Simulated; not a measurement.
Total energies of Cu(py)(CF3) (C₆H₅CuF₃N) from the program at PBE0-D4/def2-TZVP, gas phase (1 Eh = 27.2114 eV = 2625.5 kJ/mol). The reference geometry is relaxed at PBE-D4/def2-SVP.

```csv
state,geometry,energy (Eh)
charge 0 singlet,reference,-2225.86656
charge 1 doublet,reference,-2225.56526
charge 1 doublet,relaxed at PBE-D4/def2-SVP,-2225.57772
free Cu atom (doublet),–,-1640.24417
free N atom (quartet),–,-54.54382
free C atom (triplet),–,-37.80537
free H atom (doublet),–,-0.50104
free F atom (doublet),–,-99.67617
```

Q: Work out the vertical ionisation energy to the doublet.

A: E(charge 1 doublet) − E(charge 0 singlet) = -2225.56526 − (-2225.86656) = 0.30130 Eh = 8.20 eV. For comparison, −ε of the highest occupied level is 6.19 eV at this level, 2.01 eV less.

Q: How much does the charge 1 doublet relax, and what is the adiabatic ionisation energy?

A: Relaxation: -2225.56526 − (-2225.57772) = 0.01246 Eh = 0.34 eV. Adiabatic ionisation energy: 0.28884 Eh = 7.86 eV, without zero-point energy. 

Q: What is the binding energy per atom against free atoms?

A: Atoms: 1 × (-1640.24417) + 1 × (-54.54382) + 6 × (-37.80537) + 5 × (-0.50104) + 3 × (-99.67617) = -2223.15392 Eh. Binding: -2223.15392 − (-2225.86656) = 2.71264 Eh = 73.81 eV, or 4.61 eV for each of 16 atoms (no zero-point energy, no counterpoise term).

The restricted singlet is unstable towards broken spin symmetry in Hartree–Fock (as tested in another run); at PBE0-D4/def2-TZVP this wasn't settled.

Cost: 3 timed runs behind this (PBE0-D4/def2-TZVP single point; inputs of 16 atoms) needed 3.4 to 15 s of wall time each, on one NVIDIA H100 GPU, with 2 threads of AMD EPYC 7R13. Launch command: `dft run in.yaml --threads 2 --pin off --events-out ev --progress --plain --max-ram 22528MiB --backend cuda --devices 0, --max-vram 18GiB`. The hosts and some GPUs were shared, and the program was a development build.
